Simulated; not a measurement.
Values are calculated unless marked as measured or tabulated.
Np3+, 90 electrons, occupied as [Rn] 5f4. Code: a radial shooting solver on a logarithmic mesh with Libxc functionals. Model: non-relativistic Kohn-Sham, PBE, spin-polarised, spherical densities, point nucleus; open shells are filled with parallel spins first (spin-orbit coupling, left out, can overturn this in heavy ions); relativity is left out, which matters for an element this heavy.

Normalised radial functions P(r) = r R(r), r in bohr:

r          6p down  5f down
0.0009926   0.0008   0.0000
0.001566    0.0019   0.0000
0.002471    0.0044   0.0000
0.003898    0.0103   0.0000
0.006151    0.0230   0.0000
0.009704    0.0483   0.0001
0.01531     0.0911   0.0006
0.02416     0.1424   0.0028
0.03811     0.1529   0.0131
0.06013     0.0350   0.0517
0.09487    -0.1808   0.1624
0.1497     -0.1436   0.3658
0.2362      0.2500   0.4896
0.3726      0.1201   0.1678
0.5879     -0.4506  -0.5554
0.9276      0.0362  -0.9645
1.463       0.8375  -0.7393
2.309       0.6372  -0.3229
3.643       0.1467  -0.0709
5.748       0.0076  -0.0052

6p down: eigenvalue -43.665 eV, 4 radial nodes at r = 0.0650, 0.179, 0.406, 0.912 bohr, <r> = 1.84 bohr, 90 % of the charge inside 2.63 bohr. 5f down (empty): eigenvalue -31.857 eV, 1 radial node at r = 0.419 bohr, <r> = 1.24 bohr, 90 % of the charge inside 1.96 bohr.

The calculation behind this needed 0.37 s on one thread (processor not recorded).
